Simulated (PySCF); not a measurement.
Predicted microwave data (PBE0-D3(BJ)/def2-SVP geometry optimisation, gas phase (PySCF 2.14.0)) for one isomer of C9H12:

- Rotational constants: A = 3069, B = 1390, C = 1120 MHz
- Dipole components: |μa| = 0.10 D, |μb| = 0.47 D, |μc| = 0.03 D
- Inertial defect: -77.02 u·Å²
- κ: -0.72

Question: Which candidate fits, each taken in the one conformer that was computed?
A. `[CH2:1]=[C:2]([CH3:3])[C@@:4]12[CH2:5][CH:6]=[CH:7][C@@H:8]1[CH2:9]2` with C1–C2–C4–C5 21°
B. `CC1=CC=CC(C)=C1C` (1,2,3-trimethylbenzene)
C. `[CH3:1][CH2:2][c:3]1[cH:4][cH:5][cH:6][cH:7][c:8]1[CH3:9]` with C1–C2–C3–C4 -90° (o-ethyltoluene)
D. `[CH2:1]=[CH:2][C:3]([CH:4]=[CH2:5])([CH:6]=[CH2:7])[CH:8]=[CH2:9]` with C1–C2–C3–C4 16°, C2–C3–C4–C5 -133°, C2–C3–C6–C7 -15°, C2–C3–C8–C9 -106° (tetravinylmethane)

Answer: A. It is C=C(C)[C@@]12CC=C[C@@H]1C2, an asymmetric top, point group C1. The candidates at the same level (rigid rotor, commonest isotopes):

| SMILES | A (MHz) | B (MHz) | C (MHz) | μa (D) | μb (D) | μc (D) | Δ (u·Å²) | point group | rotor |
| --- | --- | --- | --- | --- | --- | --- | --- | --- | --- |
| Cc1cccc(C)c1C | 2217 | 1735 | 991.4 | 0.05 | 0.80 | 0.02 | -9.46 | near Cs | asymmetric top |
| CCc1ccccc1C | 2516 | 1429 | 991.2 | 0.60 | 0.24 | 0.04 | -44.69 | C1 | asymmetric top |
| C=CC(C=C)(C=C)C=C | 1547 | 1546 | 1289 | 0.00 | 0.00 | 0.00 | -261.52 | S4 | oblate symmetric top |
| C=C(C)[C@@]12CC=C[C@@H]1C2 | 3069 | 1390 | 1120 | 0.10 | 0.47 | 0.03 | -77.02 | C1 | asymmetric top |

`CCc1ccccc1C` has A 18 % too low; `Cc1cccc(C)c1C` has A 28 % too low; `C=CC(C=C)(C=C)C=C` has A 50 % too low. No structure here is proved a minimum.

Run times: 4 timed runs behind this (PBE0-D3(BJ)/def2-SVP geometry optimisation; inputs of 21 atoms) needed 83 s to 2.2 min of wall time each, on one thread of AMD EPYC 9R45 (where recorded). Some hosts were shared with other jobs, which can slow a run.
